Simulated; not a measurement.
Values are calculated unless marked as measured or tabulated.
The holmium ion Ho2+, configuration [Kr] 4d10 4f11.25 5s1.75 5p6 (fractional occupations, a model configuration). Level of theory: Dirac Kohn-Sham, BLYP, spin-unpolarised, spherical densities, point nucleus; open shells are shared between the two j in proportion to 2j + 1 (a radial shooting solver on a logarithmic mesh with Libxc functionals).

Normalised radial functions P(r) = r R(r) (large component), r in bohr:

```
   r/bohr * 4f7/2 (the largest magnitude, 1.08, reaches the edge; | marks zero)
 0.003031 *
 0.004011 *
 0.005307 *
 0.007022 *
 0.009291 *
  0.01229 *
  0.01627 *
  0.02152 *
  0.02848 *
  0.03768 *
  0.04985 |*
  0.06596 |*
  0.08727 |  *
   0.1155 |      *
   0.1528 |            *
   0.2022 |                      *
   0.2675 |                                   *
   0.3539 |                                               *
   0.4683 |                                                      *
   0.6196 |                                                     *
   0.8198 |                                              *
    1.085 |                                   *
    1.435 |                        *
    1.899 |              *
    2.512 |        *
    3.324 |   *
    4.399 | *
```

4f7/2: eigenvalue -16.302 eV, 0 radial nodes, <r> = 0.862 bohr, 90 % of the charge inside 1.52 bohr.

Time and hardware: the calculation behind this took 0.23 s on one thread (processor not recorded).
